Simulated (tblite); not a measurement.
Species: C₆H₁₀O.
Atom-mapped SMILES: `[CH2:1]1[CH2:2][C@H:3]2[CH2:4][CH2:5][C@@H:6]1[O:7]2` (hydrogens: H8, H9 on C1; H10, H11 on C2; H12 on C3; H13, H14 on C4; H15, H16 on C5; H17 on C6)

Computed with GFN2-xTB (tblite), gas phase: Langevin dynamics at 600 K from the optimised GFN2-xTB geometry, time step 0.5 fs, friction 0.01 fs⁻¹, 2000 steps. The instantaneous temperature is 2·E(kin)/(3Nk) with all 3N coordinates.

| t (fs) | T (K) | E(pot) above start (eV) | C1–C2 (Å) | C2–C3 (Å) | C3–C4 (Å) | C4–C5 (Å) | C5–C6 (Å) | C1–H8 (Å) |
| --- | --- | --- | --- | --- | --- | --- | --- | --- |
| 0 | 518 | 0.000 | 1.540 | 1.541 | 1.541 | 1.540 | 1.541 | 1.088 |
| 50 | 479 | 1.135 | 1.559 | 1.536 | 1.534 | 1.528 | 1.567 | 1.082 |
| 100 | 476 | 1.006 | 1.474 | 1.568 | 1.557 | 1.576 | 1.569 | 1.077 |
| 150 | 438 | 1.086 | 1.593 | 1.513 | 1.569 | 1.599 | 1.563 | 1.095 |
| 200 | 425 | 1.024 | 1.517 | 1.483 | 1.558 | 1.547 | 1.513 | 1.046 |
| 250 | 605 | 1.117 | 1.540 | 1.631 | 1.470 | 1.551 | 1.565 | 1.110 |
| 300 | 693 | 1.160 | 1.501 | 1.514 | 1.525 | 1.525 | 1.533 | 1.099 |
| 350 | 608 | 1.654 | 1.558 | 1.591 | 1.611 | 1.545 | 1.548 | 1.071 |
| 400 | 500 | 1.214 | 1.538 | 1.506 | 1.413 | 1.582 | 1.521 | 1.113 |
| 450 | 614 | 0.932 | 1.564 | 1.555 | 1.619 | 1.517 | 1.531 | 1.088 |
| 500 | 650 | 0.902 | 1.517 | 1.633 | 1.539 | 1.555 | 1.608 | 1.079 |
| 550 | 608 | 1.154 | 1.478 | 1.530 | 1.577 | 1.609 | 1.617 | 1.066 |
| 600 | 622 | 1.364 | 1.527 | 1.541 | 1.493 | 1.586 | 1.620 | 1.087 |
| 650 | 642 | 1.293 | 1.558 | 1.494 | 1.632 | 1.553 | 1.434 | 1.098 |
| 700 | 660 | 0.680 | 1.498 | 1.568 | 1.566 | 1.551 | 1.492 | 1.119 |
| 750 | 702 | 1.316 | 1.625 | 1.596 | 1.575 | 1.504 | 1.619 | 1.071 |
| 800 | 590 | 1.507 | 1.452 | 1.571 | 1.576 | 1.515 | 1.574 | 1.115 |
| 850 | 729 | 1.291 | 1.555 | 1.571 | 1.495 | 1.521 | 1.551 | 1.117 |
| 900 | 612 | 1.481 | 1.560 | 1.519 | 1.510 | 1.566 | 1.602 | 1.135 |
| 950 | 695 | 1.066 | 1.599 | 1.511 | 1.532 | 1.500 | 1.556 | 1.057 |
| 1000 | 509 | 1.182 | 1.483 | 1.599 | 1.553 | 1.524 | 1.635 | 1.161 |

Question: From 500 fs on, how do temperature and potential energy compare with equipartition?

Answer: The mean temperature of these 11 frames is 638 K against the target 600 K, and the mean potential energy 1.20 eV against 45 × kT/2 = 1.16 eV for 45 classical harmonic modes. For 17 atoms in a canonical ensemble the temperature itself scatters by T·√(2/(3N)) = 119 K; here its standard deviation is 58 K. The whole run lasts only 10 friction times of 100 fs, so these averages carry a wide statistical error.

Question: What are the kinetic and total energies of the listed frame with the highest potential energy?

Answer: The one at 350 fs, 1.654 eV above the start. Its kinetic energy is 3NkT/2 = 1.335 eV at 608 K, so the sum is 2.99 eV; over the listed frames the sum runs from 1.14 to 2.99 eV, since the thermostat adds and removes energy.

Question: How much do the listed bonds fluctuate from 500 fs on?

Answer: 
```
 bond  at the start (Å)  mean (Å)  standard deviation (Å)
C1–C2             1.540     1.532                   0.051
C2–C3             1.541     1.558                   0.041
C3–C4             1.541     1.550                   0.040
C4–C5             1.540     1.544                   0.033
C5–C6             1.541     1.573                   0.059
C1–H8             1.088     1.100                   0.031
```

The motion is classical and holds no zero-point motion.

The cost below is that of the whole dynamics run. The run took 7.9 s wall on an INTEL XEON PLATINUM 8581C at 2.30 GHz with one thread, no GPU, shared host, and the process peaked at 0.18 GiB of memory.

Hardware used: one thread of Intel Xeon Platinum 8581C. The machine was shared with other jobs.
